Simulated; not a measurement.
Ideal-gas functions of C3H3CuO2 (`C1=C[O][Cu-][O+]=C1`) at 800 K and 1 bar, from a frequency run at PBE0-D4/def2-TZVP.

Molar mass 134.6 g/mol, point group C2v (symmetry number 2), electronic degeneracy 1, moments of inertia 128.888, 162.563, 291.452 u Å². Harmonic wavenumbers (cm⁻¹, unscaled): 167, 172, 266, 385, 410, 457, 563, 797, 917, 983, 997, 1044, 1177, 1392, 1417, 1522, 1533, 1661, 3026, 3026, 3205.

Use S(trans) = R[1.5 ln M + 2.5 ln T − 1.1517]; rotational temperatures θ = 24.2544 K / I; S(rot) = R[ln(√π/σ · √(T³/θAθBθC)) + 1.5]; for each mode x = 1.438777 ν̃/T, S = R[x/(eˣ − 1) − ln(1 − e⁻ˣ)] and H = RT x/(eˣ − 1); 1 cm⁻¹ = 0.0119627 kJ/mol; R = 8.31446 J/(mol·K).

By hand: the entropy, in J/(mol·K).

Translation 190.5. Rotation: θ = 0.1882, 0.1492, 0.0832 K, giving 120.0. Vibration, mode by mode: 18.35, 18.10, 14.52, 11.53, 11.03, 10.18, 8.56, 6.00, 5.04, 4.58, 4.49, 4.20, 3.48, 2.56, 2.47, 2.13, 2.10, 1.75, 0.23, 0.23, 0.18, in all 131.7. Electronic 0.0. Sum 442.2 J/(mol·K).

By hand: H − E and G − E in kJ/mol, counted from the electronic energy.

Zero-point energy ½ × 25117 × 0.0119627 = 150.2; thermal vibration 55.3; translation, rotation and pV give 4 RT = 26.6. H − E = 232.1 kJ/mol, and G − E = 232.1 − 800 × 442.2/1000 = -121.7 kJ/mol.

Vibration gives 30 % of the entropy.

Wall-clock times of runs on this molecule (9 atoms): PBE0-D4/def2-TZVP relaxation, 53 s; PBE0-D4/def2-TZVP vibrational analysis, 3.8 min. They ran on 4 threads of Arm Neoverse V1. The hosts were shared with other jobs. The program was a development build.
